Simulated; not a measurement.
Species: neutral neptunium. Configuration: [Hg] 5f4 6p5.5 6d1.5 7s2 (fractional occupations, a model configuration).

Method: scalar-relativistic Kohn-Sham, PBE, spin-unpolarised, spherical densities, finite nucleus; Fermi nuclear charge, rms radius 5.7436 fm; computed with a radial shooting solver on a logarithmic mesh with Libxc functionals.

Energy parts (hartree):
| part | energy |
|---|---|
| total | -28747.8959 |
| kinetic | 33915.1277 |
| electron-nucleus | -72859.6534 |
| Hartree | 10677.4724 |
| exchange-correlation | -480.8426 |

Orbitals (lengths in bohr, moments of r in powers of bohr; <r^-3> diverges for s and p1/2; r(90%) holds 90 % of the orbital's charge):
orbital,occ.,eigenvalue (hartree),<1/r>,<r^-3>,<r>,r(90%)
1s,2,-4374.132,125.0,-,0.01344,0.0249
2s,2,-821.4270,29.47,-,0.05640,0.0882
2p,6,-680.3863,24.49,49730,0.05269,0.0862
3s,2,-208.2263,10.86,-,0.1455,0.214
3p,6,-169.1538,9.458,12110,0.1500,0.224
3d,10,-135.6936,8.764,1333,0.1365,0.211
4s,2,-53.47691,4.742,-,0.3148,0.450
4p,6,-40.71078,4.163,3203,0.3394,0.490
4d,10,-28.01605,3.761,322.0,0.3520,0.520
4f,14,-14.63205,3.418,72.28,0.3473,0.537
5s,2,-12.00545,2.146,-,0.6531,0.921
5p,6,-8.03553,1.850,766.7,0.7354,1.05
5d,10,-3.89304,1.537,63.11,0.8612,1.25
6s,2,-1.87044,0.9200,-,1.434,2.03
6p,5.5,-0.91384,0.7298,124.1,1.771,2.56
5f,4,-0.19631,0.9694,6.296,1.387,2.25
7s,2,-0.16565,0.3189,-,3.927,5.75
6d,1.5,-0.09788,0.4180,4.090,3.115,4.93

The highest occupied level is 6d at -2.663 eV. The density falls to 0.001 e/bohr^3 at r = 5.33 bohr.

The run behind this took 0.2 s of wall time on one thread (processor not recorded).
